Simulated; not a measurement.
Cost and result for the atomization energy of C2H2BrClSe (`ClC(=[Se])CBr`) (7 atoms, 6 bonds).

```xyz
7

Cl    1.5903   -1.2072   -0.7726
C    -0.0181   -0.6935   -0.4624
Se   -1.4265   -1.6343   -0.9123
C    -0.0996    0.6391    0.1913
Br    0.5487    0.5521    2.0274
H    -1.1294    0.9765    0.2421
H     0.5346    1.3674   -0.3135
```

Total charge 0; spin multiplicity 1. Correlated methods include outer-core shells of Br, Se, which these sets cover unevenly. Scalar relativity is left out up to krypton. The structure was optimised at the PBE0-D4/def2-TZVP level. It is one conformer, not always the lowest. Program: an electronic-structure code. Hardware: A = 2 threads of an AMD EPYC 7R13 on a shared host; B = 2 threads of an AMD EPYC 7R13 on a shared host and a share of an NVIDIA H100 80 GB. Times are those of one run each, without the atoms' runs, and a repeat can differ threefold. Electronic energies, without spin–orbit coupling; frozen cores. CCSD(T)/CBS adds CCSD(T) − MP2 in def2-TZVPP to the MP2 limit, and its time is that of the two runs behind it. T1 = 0.012; the RHF reference is unstable towards UHF. With those shells the extrapolation isn't a true limit. B3LYP takes the VWN-RPA correlation (the form of Gaussian; ORCA's B3LYP/G). HSE06 is the plane-wave form, built on full-range PBE exchange.

CCSD(T)/CBS is a level of theory with its own doubt, some kJ/mol a heavy atom from the limit and from the frozen cores, so smaller differences don't rank the functionals.

```csv
level,functions,wall time
CCSD(T)/def2-SVP [B],120,2.4 s
revPBE-D4/def2-TZVPP [A],228,3.8 s
BLYP-D4/def2-TZVPP [A],228,4.2 s
MP2/def2-QZVPP [B],422,4.9 s
CCSD(T)/def2-TZVPP [B],228,6 s
BHLYP-D4/def2-TZVPP [A],228,8 s
HSE06-D4/def2-TZVPP [A],228,8.5 s
r2SCAN-D4/def2-TZVPP (with forces) [A],228,9.5 s
CCSD(T)/CBS(def2),–,11 s
B3LYP-D4/def2-TZVPP (with forces) [A],228,13 s
r2SCANh-D4/def2-TZVPP [A],228,13 s
B97M-V/def2-TZVPP [A],228,17 s
ωB97M-V/def2-TZVPP (with forces) [A],228,27 s
```

(1) What atomization energy does each give, and how far from CCSD(T)/CBS? (An estimate is asked.)

Answers

(1) The program gave:
```json
{"level": "CCSD(T)/def2-SVP [B]", "atomization (kJ/mol)": "2158.8", "difference from CCSD(T)/CBS": "-168.4", "per bond": "-28.1"}
{"level": "revPBE-D4/def2-TZVPP [A]", "atomization (kJ/mol)": "2360.5", "difference from CCSD(T)/CBS": "33.3", "per bond": "5.5"}
{"level": "BLYP-D4/def2-TZVPP [A]", "atomization (kJ/mol)": "2325.5", "difference from CCSD(T)/CBS": "-1.7", "per bond": "-0.3"}
{"level": "MP2/def2-QZVPP [B]", "atomization (kJ/mol)": "2387.7", "difference from CCSD(T)/CBS": "60.5", "per bond": "10.1"}
{"level": "CCSD(T)/def2-TZVPP [B]", "atomization (kJ/mol)": "2244.1", "difference from CCSD(T)/CBS": "-83.1", "per bond": "-13.8"}
{"level": "BHLYP-D4/def2-TZVPP [A]", "atomization (kJ/mol)": "2187.4", "difference from CCSD(T)/CBS": "-139.8", "per bond": "-23.3"}
{"level": "HSE06-D4/def2-TZVPP [A]", "atomization (kJ/mol)": "2356.3", "difference from CCSD(T)/CBS": "29.1", "per bond": "4.9"}
{"level": "r2SCAN-D4/def2-TZVPP (with forces) [A]", "atomization (kJ/mol)": "2344.9", "difference from CCSD(T)/CBS": "17.7", "per bond": "2.9"}
{"level": "CCSD(T)/CBS(def2)", "atomization (kJ/mol)": "2327.2", "difference from CCSD(T)/CBS": "0.0", "per bond": "0.0"}
{"level": "B3LYP-D4/def2-TZVPP (with forces) [A]", "atomization (kJ/mol)": "2300.6", "difference from CCSD(T)/CBS": "-26.6", "per bond": "-4.4"}
{"level": "r2SCANh-D4/def2-TZVPP [A]", "atomization (kJ/mol)": "2317.1", "difference from CCSD(T)/CBS": "-10.1", "per bond": "-1.7"}
{"level": "B97M-V/def2-TZVPP [A]", "atomization (kJ/mol)": "2321.3", "difference from CCSD(T)/CBS": "-5.9", "per bond": "-1.0"}
{"level": "ωB97M-V/def2-TZVPP (with forces) [A]", "atomization (kJ/mol)": "2303.3", "difference from CCSD(T)/CBS": "-23.9", "per bond": "-4.0"}
```

At CCSD(T), def2-SVP lies −168.4 kJ/mol from the extrapolated value and def2-TZVPP −83.1 kJ/mol: correlation converges slowly with the basis, and small sets miss more of it in the bonded molecule than in its fragments. The D4 term adds +41.1 kJ/mol with B3LYP and +21.2 kJ/mol with PBE0; it sums over pairs of atoms, weighted by their polarisabilities, and B3LYP, whose exchange is more repulsive, gets the larger term. From BLYP to BHLYP (50 % exact exchange), in def2-TZVPP and without D4, the atomization energy moves by −117.5 kJ/mol: exact exchange takes away binding that semilocal exchange gives to molecules.

For some Ge, Se and Sn compounds the MP2-based and the directly extrapolated limit differ by 10 to 25 kJ/mol.
